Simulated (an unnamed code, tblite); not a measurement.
Cost and result up the ladder for Si₄₇H₅₀, a nanocrystal cut from cubic silicon (97 atoms). Total charge 0; singlet. Geometry: r2SCAN-D4/def2-SVP.

```xyz
97

Si   -4.136   -1.152    3.611
Si   -0.112   -0.892    5.086
Si   -2.863   -3.982    1.375
Si    0.734   -3.761    2.679
Si   -2.037    2.169    3.661
Si   -4.599   -0.875   -0.115
Si   -2.747    2.475   -0.151
Si    1.577    2.485    4.956
Si    2.621   -0.386    2.573
Si    0.850    2.722    1.188
Si   -1.008   -0.638    1.280
Si    0.041   -3.486   -1.104
Si   -1.674   -0.388   -2.528
Si    1.908   -0.127   -1.172
Si   -3.682   -3.785   -2.295
Si   -0.433   -3.166   -4.996
Si    5.541    0.025   -0.016
Si    3.647   -3.257    0.242
Si    3.017   -2.957   -3.506
Si   -0.884    5.854   -0.222
Si    3.750    3.219   -1.394
Si    0.176    2.996   -2.595
Si    1.285    0.189   -4.950
Si   -4.093    1.140    4.164
Si   -0.492    1.423    5.273
Si   -3.118   -1.646    1.548
Si    0.526   -1.425    2.886
Si   -1.371   -4.751    3.023
Si   -2.048   -4.521   -0.771
Si    1.544   -4.277    0.530
Si   -1.251    1.691    1.492
Si   -2.971    4.807    0.059
Si    0.613    5.052    1.404
Si   -4.865    1.460   -0.040
Si   -3.766   -1.433   -2.245
Si   -1.907    1.948   -2.290
Si    2.367    1.943    2.810
Si    3.433   -0.918    0.434
Si    1.672    2.206   -0.956
Si    5.554    2.375   -0.141
Si   -0.188   -1.156   -0.872
Si    0.908   -3.977   -3.239
Si   -0.802   -0.866   -4.663
Si    2.761   -0.624   -3.308
Si    4.496   -3.800   -1.884
Si   -0.077    5.324   -2.366
Si    0.995    2.512   -4.745
H    -3.492   -1.938    4.709
H    -5.566   -1.596    3.517
H    -1.309   -1.677    5.520
H     1.031   -1.266    5.983
H    -4.206   -4.630    1.558
H     1.714   -4.249    3.708
H    -2.190    3.656    3.811
H    -5.919   -1.562    0.092
H     2.561    2.018    5.986
H     1.432    3.972    5.081
H     3.564   -0.911    3.618
H    -5.014   -4.290   -1.823
H    -3.451   -4.323   -3.671
H    -1.712   -3.928   -5.132
H     0.339   -3.331   -6.272
H     6.527   -0.436    1.014
H     5.993   -0.502   -1.345
H     4.581   -3.739    1.315
H     3.523   -3.279   -4.884
H    -1.037    7.343   -0.087
H     3.643    4.701   -1.200
H     4.054    2.973   -2.842
H     1.815   -0.164   -6.311
H    -4.323    1.277    5.640
H    -5.214    1.840    3.464
H    -1.038    1.739    6.637
H    -1.882   -4.417    4.391
H    -1.249   -6.242    2.920
H    -1.869   -6.009   -0.876
H     1.678   -5.766    0.376
H    -3.541    5.129    1.408
H    -3.930    5.301   -0.982
H     0.100    5.375    2.774
H     1.955    5.701    1.245
H    -5.632    1.904    1.165
H    -5.628    1.893   -1.257
H    -4.709   -0.921   -3.296
H    -2.876    2.455   -3.322
H     3.686    2.622    2.586
H     5.546    2.961    1.235
H     6.827    2.804   -0.809
H     1.071   -5.466   -3.356
H    -1.762   -0.342   -5.693
H     4.098    0.044   -3.454
H     4.579   -5.290   -2.024
H     5.870   -3.234   -2.070
H    -1.042    5.812   -3.404
H     1.242    5.995   -2.606
H    -0.009    2.980   -5.756
H     2.279    3.243   -4.991
```

The unnamed code on 11 threads of AMD EPYC 7R13 on a shared host and a whole NVIDIA H100 80GB HBM3; xTB runs through tblite. Times are rough, summed over both states, and most runs start from the orbitals of an earlier one. PBE0-D4/def2-SVP serves as the yardstick here, not as an exact answer. The other state is a triplet.

The xTB rows come from tblite. Single mean-field runs in def2-SVP are fitted with def2-universal-jkfit. HOMO above LUMO, or a gap near zero within one spin, warns that the state may not be the lowest or that an electron is smeared out.

xTB has no spin-polarisation term.

```json
{"level": "GFN1-xTB", "functions": "523"}
{"level": "GFN2-xTB", "functions": "473"}
{"level": "PBE-D4/def2-SVP", "functions": "1096", "wall time": "30 s"}
{"level": "PBE0-D4/def2-SVP (with forces)", "functions": "1096", "wall time": "90 s"}
```

Q: Estimate what each level gives for the vertical triplet (eV).

A: 
```json
{"level": "GFN1-xTB", "vertical triplet (eV)": "2.28", "difference from PBE0-D4/def2-SVP (eV)": "-1.62", "remarks": "–"}
{"level": "GFN2-xTB", "vertical triplet (eV)": "2.43", "difference from PBE0-D4/def2-SVP (eV)": "-1.47", "remarks": "–"}
{"level": "PBE-D4/def2-SVP", "vertical triplet (eV)": "3.21", "difference from PBE0-D4/def2-SVP (eV)": "-0.69", "remarks": "gap within one spin near zero (triplet)"}
{"level": "PBE0-D4/def2-SVP (with forces)", "vertical triplet (eV)": "3.90", "difference from PBE0-D4/def2-SVP (eV)": "0.00", "remarks": "–"}
```
